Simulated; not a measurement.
Q: These are the eigenvalues of the occupied orbitals of an atom or ion with whole-number occupations (hartree). Calculated with a radial shooting solver on a logarithmic mesh with Libxc functionals: Dirac Kohn-Sham, BLYP, spin-unpolarised, spherical densities, finite nucleus; Fermi nuclear charge, rms radius of each element as measured or else 0.836 A^(1/3) + 0.57 fm.

| orbital | eigenvalue |
|---|---|
| 1s1/2 | -3717.716 |
| 2s1/2 | -681.1255 |
| 2p1/2 | -656.1174 |
| 2p3/2 | -549.1927 |
| 3s1/2 | -169.4711 |
| 3p1/2 | -158.0184 |
| 3p3/2 | -133.7577 |
| 3d3/2 | -115.0723 |
| 3d5/2 | -110.0155 |
| 4s1/2 | -42.47890 |
| 4p1/2 | -37.39281 |
| 4p3/2 | -31.25352 |
| 4d3/2 | -23.00022 |
| 4d5/2 | -21.85771 |
| 4f5/2 | -11.06702 |
| 4f7/2 | -10.78675 |
| 5s1/2 | -10.06731 |
| 5p1/2 | -8.19381 |
| 5p3/2 | -6.87109 |
| 5d3/2 | -4.15201 |
| 5d5/2 | -3.96566 |
| 6s1/2 | -2.84024 |
| 6p1/2 | -2.30832 |
| 6p3/2 | -2.07216 |

Which element is it, and in what charge state? The configuration may be excited.

A: Z = 87, francium, charge +5: Fr5+ in [Hg] 6p(1/2: 1, 3/2: 1). The list shows which subshells hold electrons but not how many an open one holds; the 1s level, -3717.7 hartree, gives Z - s = 86.2 by -(Z - s)^2/2, which with screening and relativity narrows Z to a few neighbours, and the depths of the outer levels then fix element, charge and occupations together.

The calculation behind this took 0.18 s of wall time on one thread (processor not recorded).
